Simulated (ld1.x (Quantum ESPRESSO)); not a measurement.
Logarithmic derivatives: Ru (Z = 44), TM semilocal

```json
{"Element": "Ru (Z = 44)", "Generator": "ld1.x (Quantum ESPRESSO) 7.5", "Type": "norm-conserving Troullier–Martins (semilocal form)", "Functional": "PBE", "Relativity": "scalar-relativistic", "Frozen core": "[Ar] 3d10", "Valence charge": "16", "Reference configuration": "4s2 4p6 4d7 5s1 5p0", "Partial waves": "4p (bound): rc 1.65 bohr; 4d (bound): rc 1.60 bohr; 4s (bound): rc 0.95 bohr", "Local potential": "the s channel", "Core correction": "Bessel-smoothed model core inside 0.95 bohr"}
```

Occupied shells without a wave of their own: 5s. They enter only through the test configuration that unscreens the potential, and ld1.x also counts them in the model core charge.

The phase is arctan(r·u′/u) with u = r·R(r), unwrapped; energies in Ry, scanned from -8 to 5 Ry. A pole is an energy at which the radial function vanishes at the test radius. The pseudo phase is shifted by a multiple of π to meet the all-electron one at the reference energy, and phase errors are pseudo minus all-electron; the curves can meet again beyond the range given. Levels narrower than the energy grid can be missing from the lists of poles.

```tsv
channel	radius (bohr)	reference energy (Ry)	poles, all-electron	poles, pseudo	unbroken range about the reference energy with phases within 0.05 rad	phase error 1 Ry above the reference energy (rad)
s	1.79	-5.61	-5.07	-5.07	below 1.4	-0.000
p	1.79	-3.41	-2.52	-2.53	below 1.6	-0.003
d	1.79	-0.38	1.57	1.57	the whole range	+0.000
```

ld1.x takes every shell without a wave as core, so the model core holds the 5s electrons as well and exchange and correlation see them twice. This cancels in the reference configuration, but the file is broken for other ones, and its errors say nothing about a proper core correction.

Phases in the s channel:

```csv
E (Ry),all-electron,pseudo
-8.00,1.277,1.277
-7.76,1.260,1.259
-7.52,1.237,1.237
-7.28,1.208,1.207
-7.04,1.165,1.165
-6.80,1.100,1.100
-6.56,0.986,0.985
-6.32,0.739,0.737
-6.08,0.063,0.060
-5.84,-0.900,-0.901
-5.60,-1.307,-1.307
-5.36,-1.472,-1.472
-5.12,-1.558,-1.558
-4.88,-1.611,-1.611
-4.64,-1.648,-1.649
-4.40,-1.676,-1.677
-4.16,-1.699,-1.700
-3.92,-1.718,-1.719
-3.68,-1.735,-1.736
-3.44,-1.750,-1.751
-3.20,-1.765,-1.766
-2.96,-1.779,-1.780
-2.72,-1.793,-1.794
-2.48,-1.806,-1.808
-2.24,-1.821,-1.822
-2.00,-1.835,-1.837
-1.76,-1.850,-1.853
-1.52,-1.866,-1.870
-1.28,-1.884,-1.888
-1.04,-1.903,-1.907
-0.80,-1.923,-1.929
-0.56,-1.946,-1.953
-0.32,-1.972,-1.980
-0.08,-2.002,-2.012
0.16,-2.035,-2.048
0.40,-2.075,-2.091
0.64,-2.121,-2.141
0.88,-2.176,-2.203
1.12,-2.243,-2.278
1.36,-2.325,-2.372
1.60,-2.428,-2.489
1.84,-2.555,-2.637
2.08,-2.713,-2.820
2.32,-2.904,-3.036
2.56,-3.122,-3.271
2.80,-3.349,-3.501
3.04,-3.564,-3.706
3.28,-3.751,-3.876
3.52,-3.906,-4.013
3.76,-4.031,-4.121
4.00,-4.130,-4.207
4.24,-4.210,-4.276
4.48,-4.276,-4.333
4.72,-4.330,-4.380
4.96,-4.375,-4.420
```

The calculation behind this took 1.6 s on one thread (processor not recorded).
